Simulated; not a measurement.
Results of a calculation; reference values are marked as such.
Question: All-electron atom: Hs3+ in [Rn] 5f14 6d4 7s1. Code: a radial shooting solver on a logarithmic mesh with Libxc functionals. Model: scalar-relativistic Kohn-Sham, PBEsol, spin-polarised, spherical densities, finite nucleus; open shells are filled with parallel spins first (spin-orbit coupling, left out, can overturn this in heavy ions); Fermi nuclear charge, rms radius 5.97 fm (estimated from 0.836 A^(1/3) + 0.57 fm). Some entries of the table are withheld. Estimate them.

| orbital | occ. | eigenvalue (Ry) | <1/r> (bohr^-1) | r(max) (bohr) |
|---|---|---|---|---|
| 1s up | 1 | -12796.33 | 170.5 | 0.005806 |
| 1s down | 1 | -12796.33 | 170.5 | 0.005806 |
| 2s up | 1 | -2560.574 | 40.29 | 0.03684 |
| 2s down | 1 | -2560.564 | 40.29 | 0.03684 |
| 2p up | 3 | -1973.936 | 29.84 | 0.03347 |
| 2p down | 3 | -1973.927 | 29.84 | 0.03347 |
| 3s up | 1 | -680.5042 | 14.50 | 0.1060 |
| 3s down | 1 | -680.4999 | 14.50 | 0.1060 |
| 3p up | 3 | -523.0655 | 11.65 | 0.1133 |
| 3p down | 3 | -523.0612 | 11.65 | 0.1133 |
| 3d up | 5 | -419.7406 | 10.55 | 0.09360 |
| 3d down | 5 | -419.7335 | 10.55 | 0.09360 |
| 4s up | 1 | -191.5464 | 6.351 | 0.2348 |
| 4s down | 1 | -191.5378 | 6.351 | 0.2348 |
| 4p up | 3 | -140.5099 | 5.267 | 0.2598 |
| 4p down | 3 | -140.5017 | 5.267 | 0.2598 |
| 4d up | 5 | -101.1598 | 4.726 | 0.2624 |
| 4d down | 5 | -101.1502 | 4.726 | 0.2624 |
| 4f up | 7 | -63.49132 | 4.376 | 0.2219 |
| 4f down | 7 | -63.48230 | 4.376 | 0.2219 |
| 5s up | 1 | -49.23443 | 2.992 | 0.4705 |
| 5s down | 1 | -49.21502 | 2.992 | 0.4705 |
| 5p up | 3 | -32.43164 | 2.479 | 0.5346 |
| 5p down | 3 | -32.41411 | 2.478 | 0.5346 |
| 5d up | 5 | -18.38271 | 2.104 | 0.5903 |
| 5d down | 5 | -18.36406 | 2.105 | 0.5904 |
| 6s up | 1 | -10.06915 | 1.318 | 0.9534 |
| 6s down | 1 | -9.98143 | 1.328 | 0.9509 |
| 6p up | 3 | -5.84242 | 1.015 | 1.160 |
| 6p down | 3 | -5.67227 | 1.030 | 1.152 |
| 5f up | 7 | -5.51340 | 1.627 | (1) |
| 5f down | 7 | -5.47000 | 1.635 | (2) |
| 6d up | 4 | -2.60362 | 0.7032 | 1.540 |
| 7s up | 1 | -2.55013 | 0.5428 | 2.155 |
| 6d down | 0 | -2.34555 | 0.7115 | 1.514 |
| 7s down | 0 | -2.28723 | 0.5330 | 2.170 |

Answer: 
(1) 5f up r(max) (bohr): 0.6699
(2) 5f down r(max) (bohr): 0.6693

Cost: the calculation behind this needed 0.47 s of wall time on one thread (processor not recorded).
